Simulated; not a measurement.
Problem. Fm III, configuration [Rn] 5f12. Method: scalar-relativistic Kohn-Sham, PW91, spin-polarised, spherical densities, point nucleus; open shells are filled with parallel spins first (spin-orbit coupling, left out, can overturn this in heavy ions); computed with a radial shooting solver on a logarithmic mesh with Libxc functionals. Some entries of the table are withheld. Estimate them.

orbital,occ.,eigenvalue (hartree),<1/r> (bohr^-1)
1s down,1,-5255.824,145.0
1s up,1,-5255.824,145.0
2s up,1,-1015.955,34.17
2s down,1,-1015.954,34.17
2p up,3,-814.3915,26.91
2p down,3,-814.3911,26.91
3s up,1,-263.4885,12.46
3s down,1,-263.4782,12.46
3p up,3,-208.6734,10.45
3p down,3,-208.6624,10.45
3d up,5,-167.6225,9.593
3d down,5,-167.6138,9.593
4s up,1,-70.62667,5.455
4s down,1,-70.62004,5.454
4p up,3,-52.81442,4.666
4p down,3,-52.80895,4.666
4d up,5,-37.17585,4.208
4d down,5,-37.16970,4.208
4f up,7,-21.36058,3.869
4f down,7,-21.35077,3.869
5s up,1,-16.62768,2.522
5s down,1,-16.59725,2.525
5p up,3,-10.92814,2.135
5p down,3,-10.88937,2.137
5d up,5,-5.57982,(1)
5d down,5,-5.53531,(2)
6s up,1,-2.77372,1.064
6s down,1,-2.73590,1.061
6p up,3,-1.47222,(3)
6p down,3,-1.44607,(4)
5f up,7,(5),1.217
5f down,5,(6),1.210

Solution. 
(1) 5d up <1/r> (bohr^-1): 1.793
(2) 5d down <1/r> (bohr^-1): 1.794
(3) 6p up <1/r> (bohr^-1): 0.8106
(4) 6p down <1/r> (bohr^-1): 0.8053
(5) 5f up eigenvalue (hartree): -0.74598
(6) 5f down eigenvalue (hartree): -0.70427

Timing: the calculation behind this needed 0.52 s of wall time on one thread (processor not recorded).
